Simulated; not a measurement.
All-electron atom: the dubnium ion Db7+ in [Rn] 5f12.

Calculated with a radial shooting solver on a logarithmic mesh with Libxc functionals: Dirac Kohn-Sham, PBE, spin-unpolarised, spherical densities, point nucleus; open shells are shared between the two j in proportion to 2j + 1.

Energy parts (eV):
total: -1082504.59
kinetic: 1466622.41
electron-nucleus: -2916574.91
Hartree: 384178.57
exchange-correlation: -16730.67

Orbitals (lengths in bohr, moments of r in powers of bohr):
orbital     occ.  eigenvalue (eV)      <r>  small-component weight
1s1/2          2        -161914.1  0.01100                1.76e-01
2s1/2          2        -31981.30  0.04529                4.28e-02
2p1/2          2        -30932.63  0.03589                4.29e-02
2p3/2          4        -23339.34  0.04810                3.38e-02
3s1/2          2        -8473.429   0.1191                1.49e-02
3p1/2          2        -8004.314   0.1111                1.49e-02
3p3/2          4        -6194.776   0.1328                1.22e-02
3d3/2          4        -5507.294   0.1136                1.21e-02
3d5/2          6        -5175.523   0.1197                1.15e-02
4s1/2          2        -2395.538   0.2563                5.69e-03
4p1/2          2        -2177.828   0.2530                5.57e-03
4p3/2          4        -1675.794   0.2937                4.54e-03
4d3/2          4        -1348.247   0.2861                4.32e-03
4d5/2          6        -1262.343   0.2974                4.09e-03
4f5/2          6        -831.0788   0.2781                3.74e-03
4f7/2          8        -806.5379   0.2834                3.65e-03
5s1/2          2        -649.2421   0.5145                2.06e-03
5p1/2          2        -557.1876   0.5275                1.94e-03
5p3/2          4        -420.9173   0.6101                1.54e-03
5d3/2          4        -289.8706   0.6558                1.31e-03
5d5/2          6        -269.9037   0.6821                1.23e-03
6s1/2          2        -175.5633    1.075                5.70e-04
6p1/2          2        -144.8773    1.159                4.90e-04
5f5/2    5.14286        -120.1459   0.8406                8.05e-04
6p3/2          4        -117.8206    1.355                3.63e-04
5f7/2    6.85714        -116.4883   0.8595                7.74e-04

The highest occupied level is 5f7/2 at -116.49 eV. For comparison, the ionisation energy in NIST's Atomic Spectra Database is 126 eV (theoretical). In exact Kohn-Sham theory the highest level is minus the ionisation energy, but local and semilocal functionals leave it too shallow, through self-interaction and a potential that decays too fast; potentials with the right tail come closer.

Beside tabulated values, note that spin-unpolarised runs miss the spin-polarisation part of the exchange energy of open shells.

The calculation behind this needed 0.24 s of wall time on one thread (processor not recorded).
